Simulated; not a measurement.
`C[Se]C(F)(F)F` + `[CH3][ZnH]` → `[CH3][Zn][Se]C(F)(F)F` + CH₄  (formal exchange of groups at the Se–C bond)

Program: an electronic-structure code. Geometries: PBE0-D4/def2-TZVP. ΔE: electronic, gas phase. CCSD(T)/CBS is the MP2 limit (def2-TZVPP, def2-QZVPP) plus CCSD(T) − MP2 in def2-TZVPP, frozen cores. This one scheme is used for every species. Functionals use def2-TZVPP. HSE06 is defined as in plane-wave codes. For Se outer-core shells are correlated without core-valence functions, which leaves a few kJ/mol of doubt a bond. Scalar relativity is left out up to krypton. One conformer a species, not always the lowest.

`C[Se]C(F)(F)F`:

```xyz
9

C     0.391   -0.044   -1.417
Se    1.131   -0.672    0.264
C    -0.323    0.012    1.373
F    -0.457    1.338    1.282
F    -0.069   -0.291    2.644
F    -1.506   -0.517    1.050
H     1.097   -0.354   -2.186
H     0.310    1.040   -1.410
H    -0.575   -0.511   -1.599
```

`[CH3][ZnH]`:

```xyz
6

C     0.310    0.003    0.637
Zn   -0.539   -0.004   -1.109
H     0.983    0.857    0.743
H    -0.435    0.062    1.435
H     0.896   -0.907    0.792
H    -1.214   -0.010   -2.498
```

`[CH3][Zn][Se]C(F)(F)F`:

```xyz
10

C    -0.137    1.451   -1.961
Zn    0.536    0.736   -0.295
Se    1.399   -0.075    1.703
C     0.017   -1.456    1.835
F    -0.897   -1.166    2.759
F     0.542   -2.635    2.153
F    -0.650   -1.620    0.670
H    -0.866    2.241   -1.771
H     0.678    1.864   -2.558
H    -0.622    0.660   -2.536
```

CH₄:

Cartesian coordinates in Å:
```
C 0.000 0.000 0.000
H 0.097 0.645 0.873
H -0.020 -1.042 0.319
H 0.848 0.159 -0.666
H -0.925 0.237 -0.526
```

**Question.** Is it downhill or uphill in electronic energy at CCSD(T)/CBS, and by how much? (Best estimate.)

**Answer.** The program gave: Downhill: ΔE = -1.77 eV.

**Question.** What do these levels give: BLYP-D4, PBE0-D4, HSE06-D4, BLYP, r2SCAN, PBE0, BHLYP, HF/def2-SVP, MP2/def2-SVP, CCSD/def2-SVP, CCSD/def2-TZVPP, MP2/def2-QZVPP? (An estimate is asked.)

**Answer.** Computed: BLYP-D4 -1.63, PBE0-D4 -1.70, HSE06-D4 -1.71, BLYP -1.65, r2SCAN -1.72, PBE0 -1.70, BHLYP -1.76, HF/def2-SVP -1.92, MP2/def2-SVP -1.89, CCSD/def2-SVP -1.86, CCSD/def2-TZVPP -1.67, MP2/def2-QZVPP -1.76 eV.

Largest T1 diagnostic among the species: 0.014.

At CCSD(T), def2-SVP lies −0.07 eV from the extrapolated value and def2-TZVPP +0.11 eV. From r2SCAN to r2SCAN0 (25 % exact exchange), in def2-TZVPP and without D4, ΔE moves by −0.04 eV. In def2-TZVPP, CCSD(T) changes the Hartree–Fock value by +0.17 eV (the triples alone add +0.01 eV) and MP2 changes it by +0.13 eV.

Wall-clock times of runs on species here (5 to 10 atoms): BLYP-D4/def2-TZVPP single point (4 runs), 0.25 to 6 s each on 2 to 4 threads; PBE0-D4/def2-TZVPP single point (4 runs), 0.25 to 14 s each on 2 to 4 threads; CCSD(T)/def2-SVP single point (2 runs), 0.2 to 14 s each on 2 to 4 threads; PBE0-D4/def2-TZVP relaxation (4 runs), 0.85 s to 3.2 min each on 2 to 4 threads, plus one NVIDIA H100 GPU for one of the runs; PBE0-D4/def2-TZVP vibrational analysis (4 runs), 1.7 s to 3.2 min each on 2 to 4 threads, plus one NVIDIA H100 GPU for one of the runs; CCSD(T)/def2-TZVPP single point (2 runs), 0.55 s to 5.6 min each on 2 to 4 threads. The processor was Arm Neoverse V2 (where recorded). Some hosts and some GPUs were shared, and the program was a development build.
